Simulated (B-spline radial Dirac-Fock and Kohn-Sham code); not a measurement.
# The L2-M23M23 Auger spectrum of At⁻

System: At⁻ in the configuration [Xe] 4f14 5d10 6s2 6p6.

Method: Dirac-Fock (average of configuration) total-energy differences with a finite nucleus, the Breit interaction including its frequency dependence, and self-energy and vacuum-polarisation corrections. Computed with a radial B-spline solver. The two-hole levels come from diagonalising the Coulomb interaction among the jj configurations; intensities are independent-particle Coulomb rates. Kinetic energies are from the vacuum level. Correlation and solid-state effects are left out.

```
kinetic energy (eV)  J  leading jj holes (weight)  leading LS term (weight)
             8688.5  0                M2M2 (1.00)                ³P0 (0.65)
             9283.0  2                M2M3 (1.00)                ¹D2 (0.68)
             9294.4  1                M2M3 (1.00)                ³P1 (1.00)
             9855.8  0                M3M3 (1.00)                ¹S0 (0.65)
             9878.2  2                M3M3 (1.00)                ³P2 (0.68)
```

The intensity is shared as follows: 9283.0 eV 49.2 %, 8688.5 eV 26.9 %, 9294.4 eV 22.7 %, 9855.8 eV 0.7 %, 9878.2 eV 0.5 %.

The strongest line, by its leading LS label ¹D2, lies at 9283.0 eV. The mean weight of the leading component is 1.00 in jj and 0.73 in LS coupling, so jj labels describe these levels better.
